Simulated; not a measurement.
The numbers below are computed, except where a source is named.
Rf4+, configuration [Rn] 5f13 7p1 (not the ground configuration).

Code: a radial shooting solver on a logarithmic mesh with Libxc functionals. Model: scalar-relativistic Kohn-Sham, exchange-only LDA, spin-polarised, spherical densities, point nucleus; open shells are filled with parallel spins first (spin-orbit coupling, left out, can overturn this in heavy ions).

Energy parts (eV):
| part | energy |
|---|---|
| total | -1047396.51 |
| kinetic | 1321366.63 |
| electron-nucleus | -2730198.51 |
| Hartree | 376734.05 |
| exchange | -15298.67 |

Orbitals (lengths in bohr, moments of r in powers of bohr):
| orbital | occ. | eigenvalue (eV) | <r> |
|---|---|---|---|
| 1s up | 1 | -158248.0 | 0.01119 |
| 1s down | 1 | -158248.0 | 0.01119 |
| 2s up | 1 | -31136.06 | 0.04699 |
| 2s down | 1 | -31136.04 | 0.04699 |
| 2p up | 3 | -24451.33 | 0.04578 |
| 2p down | 3 | -24451.31 | 0.04578 |
| 3s up | 1 | -8192.365 | 0.1219 |
| 3s down | 1 | -8192.174 | 0.1219 |
| 3p up | 3 | -6389.454 | 0.1295 |
| 3p down | 3 | -6389.249 | 0.1295 |
| 3d up | 5 | -5137.102 | 0.1187 |
| 3d down | 5 | -5136.932 | 0.1187 |
| 4s up | 1 | -2267.229 | 0.2611 |
| 4s down | 1 | -2267.080 | 0.2611 |
| 4p up | 3 | -1682.804 | 0.2878 |
| 4p down | 3 | -1682.664 | 0.2878 |
| 4d up | 5 | -1205.858 | 0.2971 |
| 4d down | 5 | -1205.703 | 0.2971 |
| 4f up | 7 | -735.8475 | 0.2852 |
| 4f down | 7 | -735.6405 | 0.2851 |
| 5s up | 1 | -575.1158 | 0.5237 |
| 5s down | 1 | -574.5383 | 0.5235 |
| 5p up | 3 | -384.8356 | 0.5992 |
| 5p down | 3 | -384.1368 | 0.5990 |
| 5d up | 5 | -217.6901 | 0.6864 |
| 5d down | 5 | -216.9215 | 0.6863 |
| 6s up | 1 | -124.0413 | 1.121 |
| 6s down | 1 | -123.3692 | 1.122 |
| 6p up | 3 | -77.5314 | 1.396 |
| 6p down | 3 | -76.9481 | 1.393 |
| 5f up | 7 | -64.7314 | 0.9093 |
| 5f down | 6 | -63.9658 | 0.9098 |
| 6d up | 0 | -40.1530 | 1.955 |
| 7s up | 0 | -39.4068 | 2.521 |
| 6d down | 0 | -39.1993 | 1.914 |
| 7s down | 0 | -37.6275 | 2.466 |
| 7p up | 1 | -28.8787 | 3.130 |
| 7p down | 0 | -26.4442 | 3.105 |

The highest occupied level is 7p up at -28.879 eV. The configuration is held as typed, so some empty levels lie below it. The density falls to 0.001 e/bohr^3 at r = 4.13 bohr. Summed over all electrons, <r^2> = 51.20 bohr^2, which gives a Langevin (diamagnetic) susceptibility term of -40.5 x 10^-6 cm^3/mol.

Run on one thread of a shared host, so times are rough (Arm Neoverse N1): 0.53 s of CPU time, 0.56 s wall, 16 iterations on 2554 mesh points.
